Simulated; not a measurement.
Values are calculated unless marked as measured or tabulated.
Minus the highest occupied eigenvalue as an estimate of the ionisation energy, Co to Co19+. The LB94 potential has the -1/r tail that LDA and GGA lack but no energy functional. Level of theory: scalar-relativistic Kohn-Sham, LB94 model potential, spin-polarised, spherical densities, finite nucleus; open shells are filled with parallel spins first; Fermi nuclear charge, rms radius 3.7875 fm (a radial shooting solver on a logarithmic mesh with Libxc functionals).

| species | configuration | HOMO | -e(HOMO) (eV) | <r> (bohr) | IE, NIST (eV) | kind |
|---|---|---|---|---|---|---|
| Co | [Ar] 3d7 4s2 | 4s down | 8.994 | 2.79 | 7.881 | exp. |
| Co+ | [Ar] 3d8 | 3d down | 19.051 | 1.11 | 17.084 | exp. |
| Co2+ | [Ar] 3d7 | 3d down | 34.971 | 1.01 | 33.5 | semi-emp. |
| Co3+ | [Ar] 3d6 | 3d down | 53.597 | 0.941 | 51.3 | semi-emp. |
| Co4+ | [Ar] 3d5 | 3d up | 78.645 | 0.868 | 79.5 | semi-emp. |
| Co5+ | [Ar] 3d4 | 3d up | 102.34 | 0.822 | 102.0 | semi-emp. |
| Co6+ | [Ar] 3d3 | 3d up | 127.95 | 0.783 | 128.9 | semi-emp. |
| Co7+ | [Ar] 3d2 | 3d up | 155.36 | 0.749 | 158 | semi-emp. |
| Co8+ | [Ar] 3d1 | 3d up | 184.46 | 0.718 | 186.1 | exp. |
| Co9+ | [Ar] | 3p | 273.66 | 0.717 | 275.4 | semi-emp. |
| Co10+ | [Ne] 3s2 3p5 | 3p down | 304.39 | 0.701 | 305.3 | semi-emp. |
| Co11+ | [Ne] 3s2 3p4 | 3p down | 335.99 | 0.686 | 336.1 | semi-emp. |
| Co12+ | [Ne] 3s2 3p3 | 3p up | 373.28 | 0.675 | 379 | semi-emp. |
| Co13+ | [Ne] 3s2 3p2 | 3p up | 406.89 | 0.662 | 410 | semi-emp. |
| Co14+ | [Ne] 3s2 3p1 | 3p up | 441.30 | 0.649 | 441 | semi-emp. |
| Co15+ | [Ne] 3s2 | 3s | 513.69 | 0.646 | 512.0 | semi-emp. |
| Co16+ | [Ne] 3s1 | 3s up | 550.78 | 0.637 | 546.59 | semi-emp. |
| Co17+ | [Ne] | 2p | 1387.9 | 0.220 | 1397.2 | exp. |
| Co18+ | [He] 2s2 2p5 | 2p down | 1487.8 | 0.216 | 1505 | exp. |
| Co19+ | [He] 2s2 2p4 | 2p down | 1588.9 | 0.212 | 1606 | semi-emp. |

Reference values: NIST Atomic Spectra Database (exp. = measured, semi-emp. = semi-empirical, theory = theoretical value adopted there). Open shells are spherical and high-spin; term and fine-structure splittings are not resolved.

Run times: 20 timed runs behind this needed 0.09 to 5.4 s of wall time each (median 0.15 s), on one thread (processor not recorded).
